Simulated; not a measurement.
## CH4AlBF2Mg: where a starting geometry ends

The starting geometry of this gas-phase singlet was optimised with GFN2-xTB.

```json
{"atom": "C", "x (Å)": "-0.1007", "y (Å)": "1.2600", "z (Å)": "-0.3317"}
{"atom": "Al", "x (Å)": "-0.2452", "y (Å)": "-0.7865", "z (Å)": "-0.0879"}
{"atom": "B", "x (Å)": "-1.1550", "y (Å)": "2.1531", "z (Å)": "0.3350"}
{"atom": "F", "x (Å)": "-1.8572", "y (Å)": "-0.8645", "z (Å)": "-0.9664"}
{"atom": "F", "x (Å)": "0.7801", "y (Å)": "-1.6558", "z (Å)": "-1.0680"}
{"atom": "Mg", "x (Å)": "-1.7065", "y (Å)": "0.9210", "z (Å)": "-1.6379"}
{"atom": "H", "x (Å)": "-1.0038", "y (Å)": "3.3197", "z (Å)": "0.4286"}
{"atom": "H", "x (Å)": "-2.0644", "y (Å)": "1.6286", "z (Å)": "0.8974"}
{"atom": "H", "x (Å)": "0.7570", "y (Å)": "1.7765", "z (Å)": "-0.7809"}
{"atom": "H", "x (Å)": "-0.5819", "y (Å)": "-1.2720", "z (Å)": "1.3193"}
```

Q: Where would you expect an optimisation with B3LYP-D3(BJ)/def2-SVP to take it?

A: A new bond forms, giving a structure with F4 bridging Al2 and Mg6, H8 bridging B3 and Mg6, given below by its coordinates. Contacts that close: Mg6–H8 (2.66 → 1.99 Å).

The energy falls by 0.37 eV over 14 steps:

| step | E − E(last) (eV) |
| --- | --- |
| 1 | 0.373 |
| 2 | 0.239 |
| 4 | 0.093 |
| 5 | 0.033 |
| 7 | 0.003 |
| 8 | 0.001 |
| 10 | 0.000 |
| 11 | 0.000 |
| 13 | 0.000 |
| 14 | 0.000 |

Final geometry (Å):

```xyz
10

C    -0.1586    1.2176   -0.2582
Al   -0.1952   -0.8151   -0.1019
B    -1.1040    2.2662    0.2219
F    -1.9286   -0.9513   -0.8644
F     0.7762   -1.5317   -1.2765
Mg   -1.9453    0.8623   -1.3177
H    -0.9252    3.4317    0.4733
H    -2.3378    1.9373    0.3052
H     0.8768    1.5643   -0.3918
H    -0.2358   -1.5012    1.3179
```

Frequencies at the end are all real (lowest 80 cm⁻¹). Run with an electronic-structure code, 40 s on 2 threads of Arm Neoverse V1 (shared host).
